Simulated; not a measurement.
Reactions of `BO[SiH2]SC`.

Computed with an electronic-structure code on PBE0-D4/def2-TZVP structures; ΔE is electronic, products minus reactants. CCSD(T)/CBS adds triple-zeta CCSD(T) − MP2 to the extrapolated MP2 energy (def2 sets, frozen cores). This one scheme is used for every species. Functionals use def2-TZVPP. B3LYP here is the variant with VWN-RPA as its local correlation; programs differ in this. def2 core potentials past Kr. For I, Se outer-core shells are correlated without core-valence functions, which leaves a few kJ/mol of doubt a bond. Scalar relativity is left out up to krypton. Each species was taken in one conformer, which may not be the lowest.

```json
{"reaction": "`BO[SiH2]SC` + H₂ → `BO[SiH3]` + CH₃SH", "CCSD/CBS(def2) (kJ/mol)": "42", "B3LYP-D4 (kJ/mol)": "47", "HF/CBS(def2) (kJ/mol)": "15", "CCSD(T)/CBS(def2) (kJ/mol)": "49"}
{"reaction": "`BO[SiH2]SC` + `C=N[SiH2]C` → `B[SiH](C)N=C` + `CS[SiH2]O`", "CCSD/CBS(def2) (kJ/mol)": "161", "B3LYP-D4 (kJ/mol)": "165", "HF/CBS(def2) (kJ/mol)": "174", "CCSD(T)/CBS(def2) (kJ/mol)": "161"}
{"reaction": "`BO[SiH2]SC` + `O[SiH2]S` → `BO[SiH2]S` + `CS[SiH2]O`", "CCSD/CBS(def2) (kJ/mol)": "0", "B3LYP-D4 (kJ/mol)": "1", "HF/CBS(def2) (kJ/mol)": "-2", "CCSD(T)/CBS(def2) (kJ/mol)": "1"}
{"reaction": "`BO[SiH2]SC` + NH₃ → `BO[SiH2]N` + CH₃SH", "CCSD/CBS(def2) (kJ/mol)": "-4", "B3LYP-D4 (kJ/mol)": "-1", "HF/CBS(def2) (kJ/mol)": "-19", "CCSD(T)/CBS(def2) (kJ/mol)": "0"}
{"reaction": "`BO[SiH2]SC` + H₂O → `CS[SiH2]O` + `BO`", "CCSD/CBS(def2) (kJ/mol)": "-6", "B3LYP-D4 (kJ/mol)": "-9", "HF/CBS(def2) (kJ/mol)": "-9", "CCSD(T)/CBS(def2) (kJ/mol)": "-6"}
{"reaction": "`BO[SiH2]SC` + `C=C(O)OC` → `B/C=C(/O)OC` + `CS[SiH2]O`", "CCSD/CBS(def2) (kJ/mol)": "108", "B3LYP-D4 (kJ/mol)": "101", "HF/CBS(def2) (kJ/mol)": "116", "CCSD(T)/CBS(def2) (kJ/mol)": "106"}
{"reaction": "`BO[SiH2]SC` + HI → `CS[SiH2]I` + `BO`", "CCSD/CBS(def2) (kJ/mol)": "-1", "B3LYP-D4 (kJ/mol)": "2", "HF/CBS(def2) (kJ/mol)": "16", "CCSD(T)/CBS(def2) (kJ/mol)": "-4"}
{"reaction": "`BO[SiH2]SC` → `BO` + `CS[SiH]`", "CCSD/CBS(def2) (kJ/mol)": "249", "B3LYP-D4 (kJ/mol)": "238", "HF/CBS(def2) (kJ/mol)": "258", "CCSD(T)/CBS(def2) (kJ/mol)": "247"}
{"reaction": "`BO[SiH2]SC` + H₂Se → `B[SeH]` + `CS[SiH2]O`", "CCSD/CBS(def2) (kJ/mol)": "42", "B3LYP-D4 (kJ/mol)": "47", "HF/CBS(def2) (kJ/mol)": "59", "CCSD(T)/CBS(def2) (kJ/mol)": "39"}
{"reaction": "`BO[SiH2]SC` + H–F → `BO[SiH2]F` + CH₃SH", "CCSD/CBS(def2) (kJ/mol)": "-87", "B3LYP-D4 (kJ/mol)": "-85", "HF/CBS(def2) (kJ/mol)": "-119", "CCSD(T)/CBS(def2) (kJ/mol)": "-81"}
```

Largest T1 diagnostic: 0.016, for `CS[SiH]`.

Wall times of runs on species here (2 to 13 atoms): PBE0-D4/def2-TZVPP single point (22 runs), 0.05 to 6 s each; B3LYP-D4/def2-TZVPP single point (22 runs), 0.1 to 9.5 s each; PBE0-D4/def2-TZVP relaxation (22 runs), 0.15 to 78 s each; PBE0-D4/def2-TZVP vibrational analysis (18 runs), 0.15 s to 3 min each; CCSD(T)/def2-TZVPP single point (22 runs), 0.1 s to 5.4 min each. They ran on 2 to 4 threads of various AMD EPYC, Arm Neoverse and Intel Xeon processors (where recorded). Some hosts were shared, so the times are rough. The program was a development build.
